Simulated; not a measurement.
`C/C=C/[SiH2]C` + NH₃ → `C/C=C/[SiH2]N` + CH₄  (ligand exchange at the Si–C bond)

Gas-phase electronic energies from the program, PBE0-D4/def2-TZVP geometries. CCSD(T)/CBS is the MP2 limit (def2-TZVPP, def2-QZVPP) plus CCSD(T) − MP2 in def2-TZVPP, frozen cores. This one scheme is used for every species. Double bonds are as drawn, so ΔE can hold a change between cis and trans. Functionals use def2-TZVPP. B3LYP here is the variant with VWN-RPA as its local correlation; programs differ in this. HSE06 is defined as in plane-wave codes. One conformer a species, not always the lowest.

| level | ΔE (kJ/mol) | difference from CCSD(T)/CBS |
| --- | --- | --- |
| revPBE-D4 | -49.1 | 5.8 |
| r2SCAN-D4 | -55.6 | -0.7 |
| r2SCANh-D4 | -55.9 | -1.0 |
| HSE06-D4 | -51.7 | 3.2 |
| ωB97M-V | -55.8 | -0.9 |
| PBE | -50.2 | 4.7 |
| BLYP | -57.1 | -2.2 |
| B3LYP | -58.7 | -3.8 |
| r2SCANh | -56.2 | -1.3 |
| BHLYP | -62.2 | -7.3 |
| RPA@PBE/def2-TZVPP | -53.2 | 1.7 |
| CCSD/def2-SVP | -54.9 | 0.0 |
| CCSD/def2-TZVPP | -55.8 | -0.9 |
| CCSD(T)/def2-TZVPP | -54.6 | 0.3 |
| SCS-MP2/def2-QZVPP | -58.6 | -3.7 |
| HF/CBS(def2) | -66.1 | -11.2 |
| CCSD(T)/CBS | -54.9 | 0 |

Largest T1 diagnostic among the species: 0.011.

From BLYP to BHLYP (50 % exact exchange), in def2-TZVPP and without D4, ΔE moves by −5.1 kJ/mol. In def2-TZVPP, CCSD(T) changes the Hartree–Fock value by +11.2 kJ/mol (the triples alone add +1.3 kJ/mol) and MP2 changes it by +8.9 kJ/mol. Leaving LDA and LC-ωPBE aside and taking each functional with its dispersion term where it has one, the values, not all of them listed here, spread over 12.2 kJ/mol, from BHLYP-D4 to revPBE-D4.

CCSD(T)/CBS has its own doubt, a few kJ/mol and more with outer-core shells, so smaller differences from it don't rank the levels.

Wall times of runs on species here (4 to 15 atoms): revPBE-D4/def2-TZVPP single point (4 runs), 0.25 to 2.8 s each; BHLYP-D4/def2-TZVPP single point (4 runs), 0.25 to 4.1 s each; r2SCANh-D4/def2-TZVPP single point (4 runs), 0.7 to 8 s each; B97M-V/def2-TZVPP single point (4 runs), 1 to 13 s each; PBE0-D4/def2-TZVP relaxation (4 runs), 0.85 to 42 s each; CCSD(T)/def2-TZVPP single point (4 runs), 0.55 s to 11 min each. They ran on 2 to 4 threads of various AMD EPYC, Arm Neoverse and Intel Xeon processors (where recorded). Some hosts were shared, and the program was a development build.
